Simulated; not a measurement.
Species: Md. Configuration: [Rn] 5f13 7s2.

All-electron calculation, scalar-relativistic Kohn-Sham, r2SCAN, spin-polarised, spherical densities, finite nucleus; open shells are filled with parallel spins first (spin-orbit coupling, left out, can overturn this in heavy ions); meta-GGA in the generalised Kohn-Sham scheme; Fermi nuclear charge, rms radius 5.89 fm (estimated from 0.836 A^(1/3) + 0.57 fm). Program: a radial shooting solver on a logarithmic mesh with Libxc functionals.

Energy parts (hartree):
part                       energy
total                 -35612.7090
kinetic                43759.9160
electron-nucleus      -91897.6723
Hartree                13086.0611
exchange-correlation    -561.0139

Orbitals (lengths in bohr, moments of r in powers of bohr):
| orbital | occ. | eigenvalue (hartree) | <r^2> | <r> | <r^4> |
|---|---|---|---|---|---|
| 1s up | 1 | -5378.782 | 0.0001988 | 0.01181 | 1.171e-07 |
| 1s down | 1 | -5378.782 | 0.0001988 | 0.01181 | 1.171e-07 |
| 2s up | 1 | -1045.101 | 0.002930 | 0.04949 | 0.00001525 |
| 2s down | 1 | -1045.101 | 0.002930 | 0.04949 | 0.00001525 |
| 2p up | 3 | -835.9408 | 0.002775 | 0.04751 | 0.00001548 |
| 2p down | 3 | -835.9407 | 0.002775 | 0.04751 | 0.00001548 |
| 3s up | 1 | -272.0571 | 0.01881 | 0.1280 | 0.0005355 |
| 3s down | 1 | -272.0491 | 0.01880 | 0.1280 | 0.0005355 |
| 3p up | 3 | -215.0509 | 0.02104 | 0.1345 | 0.0006938 |
| 3p down | 3 | -215.0424 | 0.02104 | 0.1345 | 0.0006938 |
| 3d up | 5 | -172.4618 | 0.01771 | 0.1232 | 0.0005453 |
| 3d down | 5 | -172.4552 | 0.01771 | 0.1231 | 0.0005453 |
| 4s up | 1 | -73.18828 | 0.08509 | 0.2746 | 0.01032 |
| 4s down | 1 | -73.18471 | 0.08510 | 0.2747 | 0.01032 |
| 4p up | 3 | -54.59509 | 0.1021 | 0.2999 | 0.01511 |
| 4p down | 3 | -54.59305 | 0.1021 | 0.2999 | 0.01511 |
| 4d up | 5 | -38.28192 | 0.1104 | 0.3100 | 0.01857 |
| 4d down | 5 | -38.27918 | 0.1104 | 0.3100 | 0.01857 |
| 4f up | 7 | -21.91781 | 0.1041 | 0.2996 | 0.01871 |
| 4f down | 7 | -21.91141 | 0.1041 | 0.2996 | 0.01870 |
| 5s up | 1 | -16.88032 | 0.3481 | 0.5582 | 0.1689 |
| 5s down | 1 | -16.85988 | 0.3478 | 0.5579 | 0.1686 |
| 5p up | 3 | -10.94392 | 0.4500 | 0.6333 | 0.2877 |
| 5p down | 3 | -10.91587 | 0.4496 | 0.6330 | 0.2871 |
| 5d up | 5 | -5.32491 | 0.6054 | 0.7301 | 0.5515 |
| 5d down | 5 | -5.29229 | 0.6051 | 0.7299 | 0.5516 |
| 5f up | 7 | -0.21995 | 1.462 | 1.081 | 5.376 |
| 5f down | 6 | -0.19099 | 1.498 | 1.091 | 5.862 |
| 6s up | 1 | -2.33347 | 1.701 | 1.232 | 4.201 |
| 6s down | 1 | -2.30967 | 1.709 | 1.235 | 4.248 |
| 6p up | 3 | -0.97072 | 2.829 | 1.580 | 12.48 |
| 6p down | 3 | -0.95639 | 2.853 | 1.587 | 12.72 |
| 7s up | 1 | -0.15395 | 16.89 | 3.851 | 457.2 |
| 7s down | 1 | -0.15254 | 17.09 | 3.873 | 468.3 |

The highest occupied level is 7s down at -4.151 eV. Summed over all electrons, <r^2> = 86.81 bohr^2, which gives a Langevin (diamagnetic) susceptibility term of -68.8 x 10^-6 cm^3/mol.

The calculation behind this took 0.44 s (wall time) on one thread (processor not recorded).
